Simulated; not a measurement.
Isolated molecules relaxed with PBE0-D4/def2-TZVP; ΔE leaves out vibrations. CCSD(T)/CBS is the MP2 limit (def2-TZVPP, def2-QZVPP) plus CCSD(T) − MP2 in def2-TZVPP, frozen cores. This one scheme is used for every species. Functionals use def2-TZVPP. def2 core potentials past Kr. For In outer-core shells are correlated without core-valence functions, which leaves a few kJ/mol of doubt a bond. Each species was taken in one conformer, which may not be the lowest. Close contacts that the SMILES don't draw, and that count in the energies: F···In 2.52 Å in `[F][In]([F])[O]CC(F)(F)F`.

Reaction (substitution at a C–C bond): `FC(F)(F)CC(F)(F)F` + `[OH][In]([F])[F]` → `[F][In]([F])[O]CC(F)(F)F` + `FC(F)F`

`FC(F)(F)CC(F)(F)F`:

Cartesian coordinates in Å:
```
F 0.357 -0.292 1.966
C -0.092 -0.940 0.891
F 0.877 -1.753 0.471
F -1.119 -1.706 1.282
C -0.566 0.002 -0.194
C 0.480 0.938 -0.758
F -0.085 1.710 -1.696
F 0.992 1.747 0.171
F 1.491 0.285 -1.331
H -1.376 0.607 0.214
H -0.959 -0.598 -1.015
```

`[OH][In]([F])[F]`:

Z-matrix (Å, degrees):
```
In
O 1 1.954
F 1 1.935 2 121.1
F 1 1.922 2 123.4 3 -180.0
H 2 0.962 1 111.3 3 -0.0
```

`[F][In]([F])[O]CC(F)(F)F`:

```xyz
11

F     3.158    0.863    1.334
In    1.516    1.198    0.393
F     1.589    2.352   -1.154
O    -0.249    0.683    1.145
C    -1.141    0.080    0.269
C    -0.527   -1.137   -0.393
F    -1.262   -1.600   -1.391
F     0.698   -0.787   -0.935
F    -0.277   -2.128    0.450
H    -1.484    0.741   -0.539
H    -2.020   -0.267    0.822
```

`FC(F)F`:

Z-matrix (Å, degrees):
```
C
F 1 1.331
F 1 1.331 2 108.5
F 1 1.331 2 108.5 3 -117.7
H 1 1.093 2 110.4 3 121.1
```

```json
{"species": "`FC(F)(F)CC(F)(F)F`", "ωB97X-V energy (Eh)": "-714.70007"}
{"species": "`[OH][In]([F])[F]`", "ωB97X-V energy (Eh)": "-465.72837"}
{"species": "`[F][In]([F])[O]CC(F)(F)F`", "ωB97X-V energy (Eh)": "-842.12825"}
{"species": "`FC(F)F`", "ωB97X-V energy (Eh)": "-338.28251"}
```

Task: Work out ΔE.

Result: ΔE = (-842.12825) + (-338.28251) − (-714.70007) − (-465.72837) = 0.01768 Eh = +46.4 kJ/mol. CCSD(T)/CBS gives +44.8 kJ/mol.

Task: What do rigid-rotor, harmonic-oscillator terms from PBE0-D4/def2-TZVP frequencies (298.15 K, 1 bar) make of the CCSD(T)/CBS value? (An estimate is asked.)

Result: The calculation gave: ΔZPE = +3.2 kJ/mol, ΔH = +47.8 kJ/mol, ΔS = -5 J/(mol·K), ΔG = +49.3 kJ/mol. Modes under 50 cm⁻¹ make the entropy rough.

Largest T1 diagnostic among the species: 0.018.

Leaving LDA and LC-ωPBE aside and taking each functional with its dispersion term where it has one, the values, not all of them listed here, spread over 8.8 kJ/mol, from BHLYP-D4 to B97M-V. At CCSD(T), def2-SVP lies −12.4 kJ/mol from the extrapolated value and def2-TZVPP +1.2 kJ/mol.

Wall-clock times of runs on species here (5 to 11 atoms): BHLYP-D4/def2-TZVPP single point (4 runs), 0.65 to 8 s each on 2 to 4 threads, plus one NVIDIA H100 GPU for 2 of the runs; PBE0-D4/def2-TZVPP single point (4 runs), 0.65 to 7.5 s each on 2 to 4 threads, plus one NVIDIA H100 GPU for 2 of the runs; PBE0-D4/def2-TZVP relaxation (4 runs), 3.8 to 37 s each on 2 to 4 threads, plus one NVIDIA H100 GPU for 2 of the runs; PBE0-D4/def2-TZVP vibrational analysis (4 runs), 11 s to 2.5 min each on 2 to 4 threads, plus one NVIDIA H100 GPU for 2 of the runs. They ran on various AMD EPYC and Arm Neoverse processors. The hosts and some GPUs were shared, and the program was a development build.
